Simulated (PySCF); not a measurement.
**Shieldings and the share of exact exchange**

Molecule: SMILES [SiH3][SiH2]Br, BrH5Si2.

Atoms are numbered as in `[SiH3:1][SiH2:2][Br:3]`. Each H is labelled by its parent atom.

GIAO shieldings (ppm, equivalent atoms averaged) in PySCF 2.14 on the PBE0-D3(BJ)/def2-SVP geometry, basis pcSseg-2, gas phase, non-relativistic:

| functional | exact exchange (%) | σ(Si2) | σ(Br3) |
| --- | --- | --- | --- |
| BLYP | 0 | 338.9 | 2728.3 |
| BP86 | 0 | 352.0 | 2753.9 |
| PBE | 0 | 354.9 | 2755.3 |
| B3LYP | 20 | 354.1 | 2775.5 |
| PBE0 | 25 | 373.1 | 2810.8 |
| mPW1PW91 | 25 | 370.9 | 2807.5 |
| HF | 100 | 416.6 | 2907.9 |

Problem. Fit each shielding as a line in the percentage of exact exchange.

Solution. σ(Si2) = 349.1 + 0.69 x (rms 6.5 ppm); σ(Br3) = 2751.8 + 1.63 x (rms 13.4 ppm). The functionals also differ in their semilocal parts, which the line can't hold; Hartree–Fock has no correlation at all.

Problem. What does the line predict for BHandHLYP (50 %), and what does the run give?

Solution. σ(Si2): 383.6 predicted, 376.3 computed; σ(Br3): 2833.3 predicted, 2832.0 computed ppm.

Time and hardware: 8 timed runs behind this (inputs of 8 atoms) took 13 to 24 s of wall time each (median 20 s), on one thread of Arm Neoverse V1 (where recorded). Of these: HF/pcSseg-2 NMR shielding, 13 s; BLYP/pcSseg-2 NMR shielding, 24 s. Each time covers all that its run computed. Some hosts were shared, so the times are rough.
